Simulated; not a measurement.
The numbers below are computed, except where a source is named.
Task: Code: a radial shooting solver on a logarithmic mesh with Libxc functionals. Model: non-relativistic Kohn-Sham, PBE, spin-unpolarised, spherical densities, point nucleus. Response by self-consistent Sternheimer equations with the Hartree and adiabatic LDA kernel. For heavy and open-shell atoms this level of theory can miss by tens of per cent. Estimate the static dipole polarisabilities of Xe+ ([Kr] 4d10 5s2 5p5) and Bk+ ([Rn] 5f9 7s1) and the C6 coefficients of the three pairs.

Result: alpha = 18.71 and 113.0 bohr^3; C6 = 163.6 (Xe+-Xe+), 356.9 (Xe+-Bk+), 1147 (Bk+-Bk+) hartree bohr^6.

Time and hardware: of two timed runs behind this, the shorter needed 1.3 s of wall time and the longer 8.1 s, on one thread (processor not recorded).
